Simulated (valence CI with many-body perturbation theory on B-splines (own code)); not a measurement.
**Ds⁷⁺: electric-dipole lines**

Computed by configuration interaction combined with many-body perturbation theory (CI+MBPT): three valence electrons over a frozen Dirac-Fock core [Rn] 5f14, a basis of 7 s, 7 p, 8 d, 6 f, 4 g, 1 h functions for each j, with the one-electron correlation potential Σ1, the two-electron term Σ2, the three-electron term Σ3, Breit, model QED; selected CI, second order for the rest, scaled by the run's own slope (own B-spline code, finite nucleus).

No measured levels were compared; by estimate terms of the open shell hold to 2 to 4 % of their energy, and close levels can change places; different configurations can be misplaced against each other by 1,000 to 8,000 cm⁻¹. The list stops below the first excitations out of the core. The start configuration was taken from a lighter ion of the sequence.

Lines 1 to 50 of 445 in falling wavelength, among levels below 278080 cm⁻¹, chosen from the strongest by gf and those to the six lowest levels. Wavelengths and rates use the calculated energies, so an error of 2000 cm⁻¹ moves a line at 2316 nm by 46 % and its rate by three times that or more. Electric multipoles are in the length gauge, E1 and E2 with the static RPA response of the core. Weak lines are less certain than strong ones. Lines between different terms over intervals too small for the method are left out, as are lines whose strength nearly cancels. The highest levels of a list are the least certain.

Levels are named by their leading jj configuration (3d3/2^4 stands for four electrons in 3d with j = 3/2), which in mixed levels can hold well under half, so a name can repeat and another be missing. Letters in brackets count levels of one name in rising energy.

```tsv
λ vac (nm)	Upper	Lower	A (s⁻¹)	S (a.u.) with core polarisation	S without
2316	(6d3/2^2 7p1/2) J=3/2	(6d5/2^2 7s) J=1/2	5.26e-01	1.29e-05	2.33e-05
2071	(6d5/2 7s^2) J=5/2	(6d3/2 6d5/2 7p1/2) J=7/2 [b]	4.04e+03	1.06e-01	1.54e-01
1242	(6d5/2 7s^2) J=5/2	(6d3/2 6d5/2 7p1/2) J=5/2 [b]	1.32e+04	7.49e-02	1.08e-01
1013	(6d3/2^2 7p1/2) J=5/2	(6d5/2^2 7s) J=3/2	2.86e+01	8.80e-05	1.41e-04
870.5	(6d3/2 6d5/2 7p1/2) J=5/2 [a]	(6d3/2 7s^2) J=3/2	6.94e+00	1.36e-05	1.90e-05
790.8	(6d5/2 7s^2) J=5/2	(6d3/2 6d5/2 7p1/2) J=3/2 [a]	1.63e+03	2.39e-03	3.55e-03
788.7	(6d3/2 7s^2) J=3/2	(6d3/2^2 7p1/2) J=3/2	9.83e+04	9.52e-02	1.38e-01
584.5	(6d3/2^2 7p1/2) J=5/2	(6d5/2^2 7s) J=7/2	1.18e+01	6.98e-06	1.22e-05
582.6	(6d3/2^2 7p1/2) J=1/2	(6d5/2^2 7s) J=1/2	7.02e+00	1.37e-06	1.91e-06
560.0	(6d3/2 6d5/2 7p1/2) J=3/2 [a]	(6d3/2 7s^2) J=3/2	8.35e+03	2.90e-03	4.12e-03
559.2	(6d5/2^2 7p1/2) J=7/2	(6d5/2 7s^2) J=5/2	1.29e+04	8.93e-03	1.29e-02
525.9	(6d5/2 7s^2) J=5/2	(6d3/2 6d5/2 7p1/2) J=5/2 [a]	5.51e+04	2.37e-02	3.46e-02
522.6	(6d3/2^2 7p1/2) J=3/2	(6d5/2^2 7s) J=3/2	6.65e+03	1.87e-03	2.73e-03
502.4	(6d3/2^2 7p1/2) J=5/2	(6d5/2^2 7s) J=5/2	7.00e+01	2.63e-05	3.21e-05
502.1	(6d5/2 7s^2) J=5/2	(6d3/2 6d5/2 7p1/2) J=7/2 [a]	1.47e+04	5.52e-03	8.03e-03
497.4	(6d3/2 6d5/2 7p1/2) J=1/2	(6d3/2 7s^2) J=3/2	8.16e+02	9.91e-05	1.36e-04
455.9	(6d3/2 7s^2) J=3/2	(6d3/2^2 7p1/2) J=5/2	9.20e+04	1.72e-02	2.50e-02
445.4	(6d3/2 6d5/2 7p1/2) J=5/2 [b]	(6d3/2 7s^2) J=3/2	2.37e+03	6.20e-04	9.28e-04
442.4	(6d5/2^2 7p1/2) J=3/2	(6d5/2 7s^2) J=5/2	1.20e+04	2.05e-03	2.84e-03
424.5	(6d5/2^2 7p1/2) J=5/2	(6d5/2 7s^2) J=5/2	3.57e+03	8.08e-04	1.08e-03
376.4	(6d3/2 6d5/2 7p1/2) J=3/2 [b]	(6d3/2 7s^2) J=3/2	2.97e+03	3.13e-04	4.42e-04
342.9	(6d3/2^2 7p1/2) J=3/2	(6d5/2^2 7s) J=5/2	4.93e+03	3.92e-04	5.52e-04
339.3	(6d3/2^2 7p3/2) J=3/2	(6d5/2 7s^2) J=5/2	2.32e+03	1.79e-04	2.48e-04
325.1	(6d3/2^2 7p3/2) J=5/2	(6d5/2 7s^2) J=5/2	4.23e+03	4.31e-04	6.50e-04
312.8	(6d3/2^2 7p3/2) J=7/2	(6d5/2 7s^2) J=5/2	3.55e+04	4.30e-03	6.00e-03
312.7	(6d3/2^2 7p1/2) J=1/2	(6d5/2^2 7s) J=3/2	1.16e+05	3.49e-03	5.03e-03
286.9	(6d3/2 6d5/2 7p1/2) J=3/2 [a]	(6d5/2^2 7s) J=1/2	1.86e+05	8.66e-03	1.23e-02
269.5	(6d3/2 6d5/2 7p1/2) J=1/2	(6d5/2^2 7s) J=1/2	9.79e+04	1.89e-03	2.60e-03
233.2	(6d3/2^2 7p1/2) J=5/2	(6d3/2 6d5/2 7s) J=7/2 [b]	3.00e+04	1.13e-03	1.59e-03
231.6	(6d5/2 7s^2) J=5/2	(6d3/2^2 7p1/2) J=3/2	3.08e+04	1.13e-03	1.63e-03
230.9	(6d3/2 6d5/2 7p1/2) J=5/2 [a]	(6d5/2^2 7s) J=3/2	6.71e+05	2.45e-02	3.44e-02
230.1	(6d3/2^2 7p1/2) J=5/2	(6d3/2 6d5/2 7s) J=3/2 [b]	9.46e+05	3.42e-02	4.80e-02
229.6	(6d3/2 6d5/2 7p1/2) J=3/2 [b]	(6d5/2^2 7s) J=1/2	1.82e+05	4.34e-03	5.82e-03
225.5	(6d3/2 7s 7p1/2) J=3/2	(6d5/2 7s^2) J=5/2	3.02e+05	6.83e-03	9.77e-03
217.8	(6d3/2^2 7p1/2) J=3/2	(6d3/2 6d5/2 7s) J=1/2	4.08e+05	8.33e-03	1.19e-02
206.0	(6d3/2^2 7p1/2) J=5/2	(6d3/2 6d5/2 7s) J=5/2 [b]	2.53e+06	6.56e-02	9.08e-02
201.5	(6d3/2 6d5/2 7p1/2) J=7/2 [a]	(6d5/2^2 7s) J=7/2	1.84e+06	5.93e-02	8.26e-02
201.3	(6d3/2 6d5/2 7p1/2) J=3/2 [a]	(6d5/2^2 7s) J=3/2	2.56e+05	4.13e-03	5.66e-03
197.9	(6d3/2 6d5/2 7p1/2) J=5/2 [a]	(6d5/2^2 7s) J=7/2	2.78e+06	6.37e-02	8.86e-02
192.6	(6d3/2 6d5/2 7p1/2) J=1/2	(6d5/2^2 7s) J=3/2	7.47e+06	5.27e-02	7.39e-02
190.7	(6d3/2 6d5/2 7p1/2) J=7/2 [a]	(6d5/2^2 7s) J=5/2	8.08e+05	2.21e-02	3.11e-02
190.7	(6d5/2 7s^2) J=5/2	(6d3/2^2 7p1/2) J=5/2	1.60e+03	3.29e-05	5.66e-05
189.7	(6d3/2^2 7p1/2) J=3/2	(6d3/2 6d5/2 7s) J=3/2 [b]	3.17e+04	4.27e-04	7.35e-04
188.3	(6d5/2^2 7p1/2) J=3/2	(6d3/2 7s^2) J=3/2	2.58e+05	3.40e-03	4.76e-03
187.8	(6d3/2^2 7p1/2) J=5/2	(6d3/2 6d5/2 7s) J=3/2 [a]	2.36e+05	4.62e-03	6.50e-03
187.5	(6d3/2 6d5/2 7p1/2) J=5/2 [a]	(6d5/2^2 7s) J=5/2	1.03e+05	2.01e-03	3.02e-03
185.0	(6d5/2^2 7p1/2) J=5/2	(6d3/2 7s^2) J=3/2	7.44e+04	1.39e-03	2.18e-03
184.3	(6d3/2 6d5/2 7p1/2) J=5/2 [b]	(6d5/2^2 7s) J=3/2	2.73e+06	5.07e-02	7.02e-02
174.9	(6d3/2^2 7p1/2) J=5/2	(6d3/2 6d5/2 7s) J=5/2 [a]	5.61e+06	8.90e-02	1.24e-01
173.0	(6d3/2^2 7p1/2) J=3/2	(6d3/2 6d5/2 7s) J=5/2 [b]	6.14e+06	6.28e-02	8.71e-02
```

The run behind this took 99 s of wall time on one thread of Intel Xeon at 2.3 GHz. The host was shared with other jobs.
